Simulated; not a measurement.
Program: an electronic-structure code. Geometries: PBE0-D4/def2-TZVP. ΔE: electronic, gas phase. CCSD(T)/CBS adds triple-zeta CCSD(T) − MP2 to the extrapolated MP2 energy (def2 sets, frozen cores). This one scheme is used for every species. Functionals use def2-TZVPP. B3LYP here is the variant with VWN-RPA as its local correlation; programs differ in this. def2 core potentials past Kr. For Sn outer-core shells are correlated without core-valence functions, which leaves a few kJ/mol of doubt a bond. One conformer a species, not always the lowest.

Consider the substitution at a C–B bond: `CB(F)F` + `C[NH][SnH2][OH]` → `C[N](C)[SnH2][OH]` + `FBF`.

`CB(F)F`:

Cartesian coordinates in Å:
```
C -0.491 -0.341 -0.363
B 0.588 0.445 0.434
F 0.426 1.702 0.809
F 1.732 -0.119 0.787
H -1.333 0.282 -0.663
H -0.051 -0.802 -1.252
H -0.871 -1.166 0.249
```

`C[NH][SnH2][OH]`:

Z-matrix (Å, degrees):
```
C
N 1 1.451
H 1 1.098 2 114.6
H 1 1.095 2 110.4 3 122.1
H 1 1.094 2 109.7 3 -120.6
Sn 2 2.011 1 120.9 3 75.2
H 2 1.010 1 112.0 3 -64.7
O 6 1.977 2 112.0 1 -56.7
H 6 1.697 2 108.5 1 55.4
H 6 1.707 2 106.9 1 -176.4
H 8 0.960 6 113.5 2 -68.7
```

`C[N](C)[SnH2][OH]`:

Cartesian coordinates in Å:
```
C 0.304 0.642 1.568
N 0.118 0.301 0.181
C -0.647 1.285 -0.546
Sn -0.002 -1.629 -0.386
O 0.711 -1.634 -2.218
H -0.642 0.759 2.123
H 0.847 1.594 1.657
H 0.898 -0.119 2.080
H -1.663 1.432 -0.144
H -0.142 2.260 -0.511
H -0.736 1.004 -1.598
H 0.993 -2.500 0.695
H -1.575 -2.249 -0.619
H 1.535 -1.145 -2.282
```

`FBF`:

Cartesian coordinates in Å:
```
F -1.284 -0.027 0.155
B 0.018 -0.027 -0.024
F 0.726 0.888 0.597
H 0.540 -0.834 -0.728
```

```csv
level,ΔE (kcal/mol),difference from CCSD(T)/CBS
B3LYP-D4,19.7,0.1
ωB97M-V,20.9,1.3
B2PLYP,20.5,0.9
r2SCAN,21.6,2.0
PBE0,21.6,2.0
B3LYP,21.4,1.8
MP2/def2-TZVPP,19.1,-0.5
CCSD/def2-TZVPP,19.9,0.3
HF/def2-QZVPP,21.0,1.4
CCSD/CBS(def2),20.1,0.5
CCSD(T)/CBS,19.6,0
```

Largest T1 diagnostic among the species: 0.013.

The D4 term adds −1.7 kcal/mol with B3LYP and −0.9 kcal/mol with PBE0; it sums over pairs of atoms, weighted by their polarisabilities, and B3LYP, whose exchange is more repulsive, gets the larger term. In def2-TZVPP, CCSD(T) changes the Hartree–Fock value by −1.7 kcal/mol (the triples alone add −0.5 kcal/mol) and MP2 changes it by −2.0 kcal/mol.

CCSD(T)/CBS has its own doubt, a few kJ/mol and more with outer-core shells, so smaller differences from it don't rank the levels.

Wall times of runs on species here (4 to 14 atoms): PBE0-D4/def2-TZVPP single point (4 runs), 0.6 to 2.6 s each on 2 to 4 threads, plus one NVIDIA H100 GPU for one of the runs; wB97M-V/def2-TZVPP single point (4 runs), 2.9 to 11 s each on 2 to 4 threads, plus one NVIDIA H100 GPU for one of the runs; PBE0-D4/def2-TZVP relaxation (4 runs), 5.5 to 25 s each on 2 to 4 threads, plus one NVIDIA H100 GPU for one of the runs; CCSD(T)/def2-QZVPP single point, 46 s on 2 threads. They ran on AMD EPYC 7R13 or Arm Neoverse V1 (where recorded). Some hosts and some GPUs were shared with other jobs. The program was a development build.
